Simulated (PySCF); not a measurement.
Molecule: `InChI=1S/C7H7N/c1-2-7-5-3-4-6-8-7/h2-6H,1H2`.

Geometry (Å), atoms numbered from 1 in this order:
```xyz
15

C     2.853    0.095    0.434
C     1.825   -0.689    0.095
C     0.430   -0.226    0.030
C    -0.592   -1.117   -0.333
C    -1.904   -0.658   -0.387
C    -2.160    0.675   -0.080
C    -1.076    1.485    0.270
N     0.175    1.056    0.324
H     2.681    1.146    0.683
H     3.874   -0.291    0.471
H     1.992   -1.742   -0.154
H    -0.350   -2.156   -0.567
H    -2.716   -1.334   -0.666
H    -3.172    1.084   -0.108
H    -1.240    2.541    0.518
```

Geometry PBE0-D3(BJ)/def2-SVP throughout; GIAO in PySCF, gas phase, one conformer, non-relativistic; equivalent atoms averaged; functional PBE0.

For orientation, def2-TZVP gives these shifts δ (against TMS, NH3 at the same level): C3 160.9, C2 142.9, C5 141.6, C6 126.4, N8 340.5, H14 7.18, H9 7.30, H11 6.99, H10 5.69 ppm.

A run gave: C3 124.4, C2 113.9, C5 113.4, C6 106.5, N8 268.5, H14 7.07, H9 6.74, H11 6.71, H10 5.76 ppm (shifts δ (against TMS, NH3 at the same level)).

Task: Which basis set was used in that run?
A. cc-pVDZ
B. aug-cc-pVDZ
C. STO-3G
D. 6-311+G(2d,p)
E. pcSseg-0

Result: C. C3 tells them apart best: STO-3G gives 124.4, aug-cc-pVDZ gives 154.8, pcSseg-0 gives 166.3, cc-pVDZ gives 154.2, 6-311+G(2d,p) gives 159.0 ppm.

Wall times with 15 atoms in the input: PBE0/STO-3G NMR shielding, 7.3 s; PBE0/pcSseg-0 NMR shielding, 8.8 s; PBE0/cc-pVDZ NMR shielding, 20 s; PBE0/aug-cc-pVDZ NMR shielding, 43 s; PBE0/def2-TZVP NMR shielding, 56 s; PBE0/6-311+G(2d,p) NMR shielding, 63 s. They ran on one thread (processor not recorded). This isn't a like-for-like benchmark.
